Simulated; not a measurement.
Computed with an electronic-structure code on PBE0-D4/def2-TZVP structures; ΔE is electronic, products minus reactants. CCSD(T)/CBS adds triple-zeta CCSD(T) − MP2 to the extrapolated MP2 energy (def2 sets, frozen cores). This one scheme is used for every species. Functionals use def2-TZVPP. Each species was taken in one conformer, which may not be the lowest.

Reaction (ligand exchange at the Si–N bond): `CN([SiH2]F)[SiH2]F` + `NBO` → `NBO[SiH2]F` + `CN[SiH2]F`

CCSD(T)/CBS gives -9.9 kcal/mol.

Q: Another level gave -9.6 kcal/mol. Which?
A. PBE/def2-TZVPP
B. HF/def2-TZVPP
C. PBE-D4/def2-TZVPP
D. B2PLYP/def2-TZVPP

A: A. PBE -9.6, PBE-D4 -8.5, HF/def2-TZVPP -14.6, B2PLYP -11.3 kcal/mol.

Largest T1 diagnostic among the species: 0.012.

The D4 term adds +1.8 kcal/mol with B3LYP and +1.0 kcal/mol with PBE0; it sums over pairs of atoms, weighted by their polarisabilities, and B3LYP, whose exchange is more repulsive, gets the larger term. In def2-TZVPP, CCSD(T) changes the Hartree–Fock value by +4.9 kcal/mol (the triples alone add +0.8 kcal/mol) and MP2 changes it by +5.2 kcal/mol.

B3LYP here is the variant with VWN-RPA as its local correlation; programs differ in this.

CCSD(T)/CBS has its own doubt, a few kJ/mol and more with outer-core shells, so smaller differences from it don't rank the levels.

Wall-clock times of runs on species here (7 to 13 atoms): PBE-D4/def2-TZVPP single point (4 runs), 1.5 to 13 s each on 2 to 4 threads, plus one NVIDIA H100 GPU for one of the runs; PBE0-D4/def2-TZVP vibrational analysis (2 runs), 62 s to 3.2 min each on 2 threads. They ran on AMD EPYC 7R13 or Arm Neoverse V1 (where recorded). Some hosts and some GPUs were shared, so the times are rough. The program was a development build.
